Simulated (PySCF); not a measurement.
States of one metal complex from SC-NEVPT2 in the d shell, PySCF, above the ground state:

```
2S+1  degeneracy  energy / cm⁻¹  f (electric dipole)
   4           3              0                    –
   4           3           8120                    0
   2           2          11109                    –
   4           1          17410                    0
   2           3          18431                    –
   2           3          18830                    –
   4           3          21961                    0
   2           3          22560                    –
   2           1          24746                    –
   2           3          27765                    –
   2           3          28976                    –
   2           2          30849                    –
```

**Question.** Which of these complexes, all computed at model or optimised geometries, gave the data?
A. [Co(SH)4]2- (d7, tetrahedral)
B. [V(NCH)4]2+ (d3, tetrahedral)
C. [Co(NCH)6]2+ (d7, octahedral)
D. [Cr(NCH)6]3+ (d3, octahedral)

**Answer.** C. [Co(NCH)6]2+ (d7, octahedral) has 4T1g, then 4T2g at 8120, 2Eg at 11109 cm⁻¹ (NEVPT2). The others: [Co(SH)4]2- (d7, tetrahedral) has 4B (from 4A2), then 4E (from 4T2) at 2797, 4B (from 4T2) at 6126 cm⁻¹ (NEVPT2); [Cr(NCH)6]3+ (d3, octahedral) has 4A2g-like, then 2Eg-like at 16935, 2T1g-like at 17859 cm⁻¹ (NEVPT2); [V(NCH)4]2+ (d3, tetrahedral) has 4T1, then 4T2 at 5185, 2E at 7608 cm⁻¹ (NEVPT2).

On [Co(NCH)6]2+: The ground state is orbitally degenerate in this regular structure, which would distort (Jahn–Teller). NEVPT2 lifts 4T2g from 6345 to 8120 cm⁻¹; on the d shell alone it tends to overshoot states that fill the eg-type orbitals.

Run times: 4 timed runs behind this (inputs of 9 to 19 atoms) needed 13 to 54 s of wall time each, on one thread of various Arm Neoverse processors. The hosts were shared with other jobs, which can slow a run.
